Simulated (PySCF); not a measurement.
## Two-component Hartree-Fock for Po⁵⁷⁺ (polonium, charge +57)

Start: [Ar] 3d9; 3d3/2 filled at m_j = -3/2, -1/2, +1/2, +3/2; 3d5/2 filled at m_j = -3/2, -1/2, +1/2, +3/2, +5/2. Calculated with PySCF 2.14 in an uncontracted even-tempered set (15 s from 17 bohr⁻², ratio 2.8; 13 p from 22 bohr⁻², ratio 2.8; 8 d from 22 bohr⁻², ratio 2.8; 3 f from 80 bohr⁻², ratio 3): generalised Hartree-Fock with the X2C-1e Hamiltonian and a Gaussian nucleus; one run each with spin-orbit coupling (SO) switched off, then screened by Boettger's factors.

| spinor shell | electrons | ε, spin-free (eV) | ε, screened SO (eV) | weight of nominal j (screened SO) | rms radius, screened SO (bohr) |
| --- | --- | --- | --- | --- | --- |
| 1s1/2 | 2 | -97151.5 | -97107.7 | 1.000 | 0.0175 |
| 2s1/2 | 2 | -20480.7 | -20466.9 | 1.000 | 0.0704 |
| 2p1/2 | 2 | -18006.3 | -19804.7 | 1.000 | 0.0594 |
| 2p3/2 | 4 | -18006.3 | -17323.9 | 1.000 | 0.0678 |
| 3s1/2 | 2 | -7398.9 | -7394.9 | 1.000 | 0.176 |
| 3p1/2 | 2 | -6673.3 | -7109.7 | 1.000 | 0.168 |
| 3p3/2 | 4 | -6673.3 | -6503.8 | 1.000 | 0.184 |
| 3d3/2 | 4 | -5995.5 | -6071.7 | 0.999 | 0.158 |
| 3d5/2 | 5 | -5995.5 | -5942.6 | 0.999 | 0.162 |

| quantity | spin-free | screened SO |
| --- | --- | --- |
| E (hartree) | -19422.07362 | -19466.81951 |
| M_J | 5/2 | 5/2 |
| ⟨J²⟩ | 8.750 | 8.750 |
| ⟨L²⟩ | 6.000 | 6.109 |
| ⟨S²⟩ | 0.750 | 0.859 |

Each row is a mean over spinors that exchange with the open shell spreads.

Breit and QED terms are absent; they matter most for the inner s and p1/2 levels.

Densities and radii are taken from the X2C orbitals without a picture-change correction, which distorts them close to the nucleus.

Without spin-orbit coupling the j labels of p, d and f shells carry no meaning; the spin-free column gives the mean over the occupied spinors of each nl shell.
